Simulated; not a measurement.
Total energies of Co(C5H4Br)(CO)2 (C₇H₄BrCoO₂) from the program at PBE0-D4/def2-TZVP, gas phase (1 Eh = 27.2114 eV = 2625.5 kJ/mol). The reference geometry is relaxed at r2SCAN-D4/def2-SVP.

```csv
state,geometry,energy (Eh)
charge 0 singlet,reference,-4375.74788
charge 1 doublet,reference,-4375.46380
charge 1 doublet,relaxed at r2SCAN-D4/def2-SVP,-4375.48740
charge 0 triplet,relaxed at r2SCAN-D4/def2-SVP,-4375.72852
free Co atom (quartet),–,-1382.49072
free C atom (triplet),–,-37.80537
free Br atom (doublet),–,-2573.81189
free H atom (doublet),–,-0.50104
free O atom (triplet),–,-75.01860
```

Problem. Work out the vertical ionisation energy to the doublet.

Solution. E(charge 1 doublet) − E(charge 0 singlet) = -4375.46380 − (-4375.74788) = 0.28408 Eh = 7.73 eV. For comparison, −ε of the highest occupied level is 6.35 eV at this level, 1.38 eV less.

Problem. How much does the charge 1 doublet relax, and what is the adiabatic ionisation energy?

Solution. Relaxation: -4375.46380 − (-4375.48740) = 0.02360 Eh = 0.64 eV. Adiabatic ionisation energy: 0.26048 Eh = 7.09 eV, without zero-point energy. 

Problem. Which of the charge 0 states is lowest, and how far above it are the others?

Solution. The singlet. triplet: -4375.72852 − (-4375.74788) = 0.01936 Eh = 50.8 kJ/mol.

Problem. What is the binding energy per atom against free atoms?

Solution. Atoms: 1 × (-1382.49072) + 7 × (-37.80537) + 1 × (-2573.81189) + 4 × (-0.50104) + 2 × (-75.01860) = -4372.98156 Eh. Binding: -4372.98156 − (-4375.74788) = 2.76632 Eh = 75.28 eV, or 5.02 eV for each of 15 atoms (no zero-point energy, no counterpoise term).

The restricted singlet is unstable towards broken spin symmetry in Hartree–Fock (as tested in another run); at PBE0-D4/def2-TZVP this wasn't settled.

Time and hardware: 4 timed runs behind this (PBE0-D4/def2-TZVP single point; inputs of 15 atoms) took 3.3 to 13 s of wall time each, on one NVIDIA H100 GPU, with 2 threads of AMD EPYC 7R13. Launch command: `dft run in.yaml --threads 2 --pin off --events-out ev --progress --plain --max-ram 32768MiB --backend cuda --devices 0, --max-vram 18GiB`. The hosts and some GPUs were shared, and the program was a development build.
